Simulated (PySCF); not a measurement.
The vertical singlet excitations below were computed for one of the candidates. Method used: TDDFT CAM-B3LYP/def2-SVPD, vertical, gas phase, core orbitals frozen in the response in PySCF. Geometries: PBE0-D3(BJ)/def2-SVP, one conformer each.

```
state  λ (nm)       f
   S1   278.6  0.0019
   S2   258.2   0.087
   S3   227.7   0.029
   S4   206.4   0.086
   S5   197.2  0.0028
   S6   179.8  0.0080
   S7   173.8  0.0016
   S8   172.1  0.0015
   S9   170.5   0.037
  S10   167.5   0.028
```

**Question.** Which candidate is it? All have the formula C8H10O.
A. `CCOc1ccccc1`
B. `CC(=O)[C@H]1C(C)=CC=C1`
C. `C#C[C@@H](CC)C(=O)C=C`

**Answer.** B. Its S1 lies at 4.45 eV; the nearest of the others has S1 at 3.87 eV. S1 is HOMO-1→LUMO+1 (67%), HOMO-1→LUMO (26%). Löwdin shares by element: HOMO carbon 80% or more (atoms not listed hold the other 21%); LUMO carbon 59% or more (atoms not listed hold the other 41%). At the same level the other candidates give, for their lowest levels:
- `CCOc1ccccc1`: 239 nm (f 0.032); 209 nm (f 0.088); 193 nm (f 0.004); 181 nm (f 0.021); 179 nm (f 0.748); T1 4.01 eV; HOMO -7.61, LUMO 0.85 eV
- `C#C[C@@H](CC)C(=O)C=C`: 320 nm (f 0.001); 211 nm (f 0.072); 208 nm (f 0.229); 197 nm (f 0.020); 191 nm (f 0.001); HOMO -8.76, LUMO -0.72 eV

Conformer computed: `[CH3:1][C:2](=[O:3])[C@@H:4]1[CH:5]=[CH:6][CH:7]=[C:8]1[CH3:9]`: C1–C2–C4–C5 33°.
Triplets come from the Tamm–Dancoff approximation.

Time and hardware: 3 timed runs behind this (TDDFT CAM-B3LYP/def2-SVPD; inputs of 19 atoms) took 3.4 to 7.4 min of wall time each, on one thread (processor not recorded).
